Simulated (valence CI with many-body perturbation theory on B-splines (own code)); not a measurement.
## Cf LXXXVI: calculated level list

Method: valence CI with perturbative core correlation (CI+MBPT): three valence electrons over a frozen Dirac-Fock core [Ne], radial functions for each j: 11 s, 11 p, 10 d, 8 f, 5 g, 2 h, with the one-electron correlation potential Σ1 (screened to all orders), the two-electron term Σ2, the three-electron term Σ3, Breit, model QED; selected single and double excitations, second order for the rest, scaled by the run's own slope (own B-spline code, finite nucleus).

No measured spectrum was set against this ion. As an estimate, large intervals hold to a few tenths of a per cent, small ones and those within an open d or f shell to about a per cent.

Levels 46 to 90 of 157, with energies above the lowest level, (3s^2 3p1/2) J=1/2. "Leading %" is the weight of the configuration and term that name the level; weights of strongly mixed levels are sums over their largest components and can fall short. In the jj column 3d3/2^4 stands for four electrons in 3d with j = 3/2. Lifetimes count E1, E2, E3, M1 and M2 decay at the calculated energies, and are blank where another channel may lead or the interval is too uncertain; long ones can be off by a factor of two.

| No. | Configuration | Term | J | E (× 10³ cm⁻¹) | Leading % | Lifetime | Leading jj | g |
| --- | --- | --- | --- | --- | --- | --- | --- | --- |
| 46 | 3s.3p.3d | 2F° | 7/2 | 30758 | 70 | 26.0 fs | 3s 3p3/2 3d5/2 (100 %) | 1.182 |
| 47 | 3s.3p.3d | 2P° | 1/2 | 30838 | 82 | 354 fs | 3s 3p3/2 3d5/2 (98 %) | 0.744 |
| 48 | 3s.3d2 | 4F | 5/2 | 30918 | 26 | 12.4 fs | 3s 3d3/2^2 (62 %) | 1.055 |
| 49 | 3s.3p.3d | 2P° | 3/2 | 30975 | 72 | 24.9 fs | 3s 3p3/2 3d5/2 (100 %) | 1.286 |
| 50 | 3s.3p.3d | 2D° | 5/2 | 30994 | 61 | 26.0 fs | 3s 3p3/2 3d5/2 (98 %) | 1.108 |
| 51 | 3s.3d2 | 4P | 1/2 | 31124 | 40 | 12.7 fs | 3s 3d3/2^2 (74 %) | 2.022 |
| 52 | 3p.3d2 | 4G° | 5/2 | 32499 | 50 | 138 fs | 3p1/2 3d3/2^2 (100 %) | 0.735 |
| 53 | 3p2.3d | 4D | 7/2 | 32589 | 48 | 44.1 fs | 3p1/2 3p3/2 3d5/2 (94 %) | 1.283 |
| 54 | 3p2.3d | 2G | 9/2 | 32640 | 55 | 109 fs | 3p1/2 3p3/2 3d5/2 (83 %) | 1.155 |
| 55 | 3p2.3d | 2P | 3/2 | 32717 | 50 | 53.1 fs | 3p1/2 3p3/2 3d5/2 (91 %) | 1.304 |
| 56 | 3p2.3d | 2D | 5/2 | 32744 | 38 | 78.9 fs | 3p1/2 3p3/2 3d5/2 (82 %) | 1.107 |
| 57 | 3s.3d2 | 4F | 7/2 | 32834 | 33 | 81.9 fs | 3p1/2 3p3/2 3d5/2 (54 %) | 1.156 |
| 58 | 3p2.3d | 4P | 5/2 | 32908 | 44 | 40.1 fs | 3p1/2 3p3/2 3d5/2 (91 %) | 1.260 |
| 59 | 3p2.3d | 2P | 1/2 | 33005 | 37 | 142 fs | 3p1/2 3p3/2 3d5/2 (73 %) | 1.238 |
| 60 | 3p.3d2 | 2P° | 1/2 | 33026 | 49 | 40.9 fs | 3p1/2 3d3/2^2 (100 %) | 0.628 |
| 61 | 3s.3d2 | 4F | 5/2 | 33029 | 56 | 36.1 fs | 3s 3d3/2 3d5/2 (96 %) | 1.119 |
| 62 | 3p.3d2 | 2D° | 3/2 | 33036 | 43 | 21.0 fs | 3p1/2 3d3/2^2 (100 %) | 0.786 |
| 63 | 3p2.3d | 2D | 3/2 | 33071 | 45 | 43.8 fs | 3p1/2 3p3/2 3d5/2 (84 %) | 0.978 |
| 64 | 3s.3d2 | 4F | 7/2 | 33106 | 44 | 30.5 fs | 3s 3d3/2 3d5/2 (65 %) | 1.105 |
| 65 | 3s.3d2 | 4P | 3/2 | 33111 | 78 | 40.0 fs | 3s 3d3/2 3d5/2 (99 %) | 1.479 |
| 66 | 3s.3d2 | 2G | 9/2 | 33261 | 60 | 23.6 fs | 3s 3d3/2 3d5/2 (83 %) | 1.150 |
| 67 | 3s.3d2 | 2G | 7/2 | 33339 | 58 | 25.6 fs | 3s 3d3/2 3d5/2 (82 %) | 0.984 |
| 68 | 3s.3d2 | 2F | 5/2 | 33344 | 41 | 20.7 fs | 3s 3d3/2 3d5/2 (76 %) | 1.127 |
| 69 | 3s.3d2 | 2P | 3/2 | 33434 | 36 | 20.5 fs | 3s 3d3/2 3d5/2 (75 %) | 1.082 |
| 70 | 3s.3d2 | 2P | 1/2 | 33534 | 48 | 19.1 fs | 3s 3d3/2 3d5/2 (72 %) | 1.249 |
| 71 | 3p.3d2 | 4G° | 7/2 | 35032 | 53 | 762 fs | 3p1/2 3d3/2 3d5/2 (100 %) | 0.993 |
| 72 | 3p.3d2 | 2D° | 5/2 | 35068 | 24 | 415 fs | 3p1/2 3d3/2 3d5/2 (100 %) | 1.040 |
| 73 | 3p.3d2 | 4D° | 3/2 | 35145 | 41 | 562 fs | 3p1/2 3d3/2 3d5/2 (100 %) | 1.131 |
| 74 | 3p.3d2 | 4P° | 1/2 | 35186 | 50 | 679 fs | 3p1/2 3d3/2 3d5/2 (100 %) | 1.759 |
| 75 | 3p.3d2 | 2H° | 9/2 | 35197 | 56 | 863 fs | 3p1/2 3d3/2 3d5/2 (100 %) | 0.989 |
| 76 | 3s.3d2 | 4F | 9/2 | 35398 | 74 | 373 fs | 3s 3d5/2^2 (99 %) | 1.251 |
| 77 | 3p.3d2 | 2D° | 5/2 | 35503 | 28 | 32.0 fs | 3p1/2 3d3/2 3d5/2 (100 %) | 1.123 |
| 78 | 3p.3d2 | 2F° | 7/2 | 35563 | 50 | 33.7 fs | 3p1/2 3d3/2 3d5/2 (100 %) | 1.082 |
| 79 | 3s.3d2 | 2D | 5/2 | 35580 | 50 | 325 fs | 3s 3d5/2^2 (99 %) | 1.322 |
| 80 | 3p.3d2 | 2P° | 3/2 | 35632 | 34 | 30.0 fs | 3p1/2 3d3/2 3d5/2 (100 %) | 1.319 |
| 81 | 3s.3d2 | 2F | 7/2 | 35674 | 63 | 285 fs | 3s 3d5/2^2 (98 %) | 1.085 |
| 82 | 3s.3d2 | 2P | 3/2 | 35741 | 44 | 258 fs | 3s 3d5/2^2 (98 %) | 1.054 |
| 83 | 3s.3d2 | 2S | 1/2 | 35953 | 63 | 260 fs | 3s 3d5/2^2 (98 %) | 1.903 |
| 84 | 3p.3d2 | 4D° | 7/2 | 37684 | 41 | 413 fs | 3p1/2 3d5/2^2 (100 %) | 1.227 |
| 85 | 3p.3d2 | 2G° | 9/2 | 37752 | 37 | 490 fs | 3p1/2 3d5/2^2 (100 %) | 1.110 |
| 86 | 3p.3d2 | 2P° | 3/2 | 37823 | 30 | 375 fs | 3p1/2 3d5/2^2 (100 %) | 1.297 |
| 87 | 3p.3d2 | 2F° | 5/2 | 37861 | 39 | 410 fs | 3p1/2 3d5/2^2 (100 %) | 1.072 |
| 88 | 3p.3d2 | 2P° | 1/2 | 38154 | 70 | 324 fs | 3p1/2 3d5/2^2 (99 %) | 0.629 |
| 89 | 3p3 | 2P° | 3/2 | 39954 | 50 | 11.1 fs | 3p3/2^3 (100 %) | 1.301 |
| 90 | 3p2.3d | 2D | 3/2 | 42188 | 31 | 12.0 fs | 3p3/2^2 3d3/2 (100 %) | 1.151 |

The calculation behind this took 63 s of wall time on one thread of Arm Neoverse V1. The host was shared, so the time is rough.
